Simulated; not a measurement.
One change: `CC(F)C(F)(F)CF` becomes `FCC(F)F`.

PBE0-D4/def2-TZVP geometries, multiplicity 1. Each molecule was computed in one conformer, which needn't be the lowest.

| property | `CC(F)C(F)(F)CF` |
| --- | --- |
| LUMO energy (PBE0/def2-TZVPP) / eV | 1.36 |
| HOMO energy (PBE/def2-TZVPP) / eV | -7.64 |
| size of the dipole moment (PBE/def2-TZVPP) / D | 0.51 |
| size of the dipole moment (ωB97M-V/def2-TZVPP) / D | 0.51 |
| LUMO energy (ωB97M-V/def2-TZVPP) / eV | 2.87 |
| HOMO energy (B3LYP/def2-TZVPP) / eV | -9.16 |

Task: What does the change do to each property? (Estimate.)

Result: the program gave:
```csv
property,`FCC(F)F`,shift
LUMO energy (PBE0/def2-TZVPP) / eV,1.37,0.01
HOMO energy (PBE/def2-TZVPP) / eV,-7.94,-0.30
size of the dipole moment (PBE/def2-TZVPP) / D,1.38,0.87
size of the dipole moment (ωB97M-V/def2-TZVPP) / D,1.50,0.99
LUMO energy (ωB97M-V/def2-TZVPP) / eV,3.08,0.21
HOMO energy (B3LYP/def2-TZVPP) / eV,-9.53,-0.37
```

Dipoles are sizes alone; their direction can turn.

B3LYP here is the variant with VWN-RPA as its local correlation; programs differ in this.

Positive LUMOs are unbound, so they and the gaps depend on the basis.

Wall-clock times of runs on species here (8 to 14 atoms): PBE0-D4/def2-TZVPP single point (2 runs), 1.6 to 12 s each on 2 threads, plus one NVIDIA H100 GPU for one of the runs; PBE0-D4/def2-TZVP vibrational analysis, 59 s on 2 threads. The processor was AMD EPYC 7R13 (where recorded). Some hosts and some GPUs were shared, and the program was a development build.
